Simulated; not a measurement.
The numbers below are computed, except where a source is named.
These are the eigenvalues of the occupied orbitals of an atom or ion with whole-number occupations (Ry). Code: a radial shooting solver on a logarithmic mesh with Libxc functionals. Model: scalar-relativistic Kohn-Sham, PBE, spin-polarised, spherical densities, finite nucleus; Fermi nuclear charge, rms radius of each element as measured or else 0.836 A^(1/3) + 0.57 fm.

1s down: -12484.61
1s up: -12484.61
2s up: -2485.310
2s down: -2485.306
2p up: -1926.278
2p down: -1926.274
3s up: -656.8940
3s down: -656.8928
3p up: -506.6109
3p down: -506.6097
3d up: -406.1502
3d down: -406.1474
4s up: -182.1330
4s down: -182.1297
4p up: -133.3931
4p down: -133.3902
4d up: -95.11377
4d down: -95.11021
4f up: -58.21561
4f down: -58.21227
5s up: -44.50275
5s down: -44.49448
5p up: -28.53089
5p down: -28.52399
5d up: -14.93894
5d down: -14.93252
6s up: -7.00484
6s down: -6.96548
6p up: -3.09365
6p down: -3.01198
5f up: -2.49370
5f down: -2.47469
6d up: -0.28220
6d down: -0.17091

Which element is it, and in what charge state? The configuration may be excited. Open shells, if any, are filled with parallel spins first.

Answer. Z = 107, bohrium, charge 0: Bh in [Rn] 5f14 6d7. The list shows which subshells hold electrons but not how many an open one holds; the 1s level, -6242.3 hartree, gives Z - s = 111.7 by -(Z - s)^2/2, which with screening and relativity narrows Z to a few neighbours, and the depths of the outer levels then fix element, charge and occupations together.

The calculation behind this took 0.5 s of wall time on one thread (processor not recorded).
